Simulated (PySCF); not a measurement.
# Relatives of trifluoroacetamide: ionisation energy (adiabatic, 0 K with zero-point energy, eV)

Level of theory: ωB97X-D3(BJ)/ma-def2-TZVP single points in PySCF, grid level 2; every species was optimised with PBE0-D3(BJ)/def2-SVP. Zero-point energies come from unscaled PBE0-D3(BJ)/def2-SVP harmonic frequencies.

Starting point: trifluoroacetamide, `NC(=O)C(F)(F)F` (C2H2F3NO), 10.78.

| molecule | value | change |
| --- | --- | --- |
| 3,3,3-trifluoropropylamine, `NCCC(F)(F)F` (C3H6F3N) | 9.10 | -1.68 |
| hexafluoropropylene, `FC(F)=C(F)C(F)(F)F` (C3F6) | 10.37 | -0.41 |
| 2,2,2-trifluoroethyl acetate, `CC(=O)OCC(F)(F)F` (C4H5F3O2) | 10.51 | -0.28 |
| `O=C(O)C(F)(F)F` (C2HF3O2) | 11.50 | 0.72 |
| 3,3,3-trifluoroprop-1-yne, `C#CC(F)(F)F` (C3HF3) | 11.72 | 0.94 |

Gas phase, one low conformer a species, no spin-orbit coupling; the best conformer of a species may have been missed, which can turn small differences round.

How does the value change on going from the starting point to `CC(=O)C(F)(F)F` (C3H3F3O)?

It falls by 0.24 to 10.54.

Differences come from unrounded values, so a last digit can differ from that of the printed terms.

Time and hardware: 7 timed runs behind this (inputs of 7 to 14 atoms) needed 4.4 to 42 min of wall time each (median 12 min), on one thread of various AMD EPYC, Arm Neoverse and Intel Xeon processors. The hosts were shared, so the times are rough.
